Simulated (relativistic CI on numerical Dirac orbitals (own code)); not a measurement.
**Sensitivity of the levels of Ds2+ to α and to the nuclear radius**

Computed by Dirac-Coulomb-Breit CI, separate exchange-only KLI orbitals for each configuration, valence Slater integrals scaled by 0.85, P86 correlation energy added to each configuration, derivatives by finite differences, QED left out (own radial code, finite nucleus).

Configurations in the expansion (outside the closed core [Rn] 5f14): 6d6 7s2, 6d7 7s, 6d8, 6d6 7s 7p, 6d7 7p, 6d7 7d, 6d7 8s, 6d6 7s 8s. Levels of other configurations are missing.

With x = (α/α₀)² − 1 an excitation energy changes as ω = ω₀ + qx; K = 2q/ω₀ is the relative enhancement. Terms are leading LS components, so labels can repeat. The field-shift factor is F = δν/δ⟨r²⟩ for the transition from the lowest level.

Lowest level 6d7 7s 3P_2.

```csv
Level,ω₀ (cm⁻¹),q (cm⁻¹),K,F (GHz/fm²)
6d7 7s 5F_5,310.8,46400,299,-294
6d6 7s2 5D_4,4255.6,-45910,-21.6,303
6d7 7s 5F_4,9957.0,47000,9.44,-261
6d7 7s 3P_1,12345.9,38850,6.29,-207
6d7 7s 3D_3,13116.2,44390,6.77,-255
6d6 7s2 3P_0,13733.2,-15280,-2.22,143
6d7 7s 5F_2,15072.9,40190,5.33,-231
6d7 7s 5F_2,17347.8,13230,1.53,-39.6
6d8 3F_4,18420.6,89990,9.77,-550
6d6 7s2 5D_3,19210.9,-35180,-3.66,350
6d7 7s 5P_3,21113.0,48470,4.59,-210
6d7 7s 5F_1,21114.7,16960,1.61,-2.33
6d7 7s 5F_4,21286.8,64120,6.02,-361
```

For a near-neutral ion this model can misplace configurations by up to about 10,000 cm⁻¹ (more where the count of f electrons changes) and terms by 10 to 25 % of their spread. Rates follow the energies as ν³ (E1, M1) or ν⁵ (E2), so they and the lifetimes can be off by large factors. The fine structure of a lone outer electron comes out too small, for d and f at times inverted, and misplaced configurations move strength between like terms.
